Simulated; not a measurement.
Reactions of `[SiH3][AlH][GeH3]`.

Calculated with an electronic-structure code (gas phase, PBE0-D4/def2-TZVP geometries, no zero-point term in ΔE). CCSD(T)/CBS adds triple-zeta CCSD(T) − MP2 to the extrapolated MP2 energy (def2 sets, frozen cores). This one scheme is used for every species. For Ge outer-core shells are correlated without core-valence functions, which leaves a few kJ/mol of doubt a bond. Scalar relativity is left out up to krypton. Each species was taken in one conformer, which may not be the lowest. Close contacts that the SMILES don't draw, and that count in the energies: H···Al 1.82 Å in `[AlH2][SiH2][O][AlH][SiH3]`.

Order these by ΔE at CCSD(T)/CBS, lowest first. (Best estimate.)
A. `[SiH3][AlH][GeH3]` + `BCO[SiH2][AlH2]` → `[AlH2][SiH2][O][AlH][SiH3]` + `B[CH2][GeH3]`
B. `[SiH3][AlH][GeH3]` + `CC(F)Cl` → `C[C](F)(Cl)[GeH3]` + `[AlH2][SiH3]`
C. `[SiH3][AlH][GeH3]` + `NN` → `NN[SiH3]` + `[AlH2][GeH3]`
D. `[SiH3][AlH][GeH3]` + `CS[SiH2]BCl` → `C[S][AlH][GeH3]` + `[SiH3][SiH2]BCl`
E. `[SiH3][AlH][GeH3]` + `CCCCl` → `CC([SiH3])CCl` + `[AlH2][GeH3]`
F. `[SiH3][AlH][GeH3]` + `O[SiH2][AlH2]` → `[AlH2][SiH2][O][AlH][SiH3]` + GeH₄
G. `[SiH3][AlH][GeH3]` + `[SiH3]S` → `[SiH3][AlH][S][SiH3]` + GeH₄

A (-3.09 eV), F (-1.93 eV), G (-1.06 eV), D (-0.67 eV), C (-0.30 eV), E (+0.22 eV), B (+0.65 eV).

Largest T1 diagnostic: 0.015, for `[AlH2][SiH2][O][AlH][SiH3]`.

Wall times of runs on species here (5 to 14 atoms): PBE0-D4/def2-TZVP relaxation (19 runs), 2.5 s to 2.2 min each on 2 to 4 threads, plus one NVIDIA H100 GPU for one of the runs; PBE0-D4/def2-TZVP vibrational analysis (14 runs), 9 s to 7.1 min each on 2 to 4 threads. They ran on various AMD EPYC, Arm Neoverse and Intel Xeon processors (where recorded). Some hosts and some GPUs were shared with other jobs. The program was a development build.
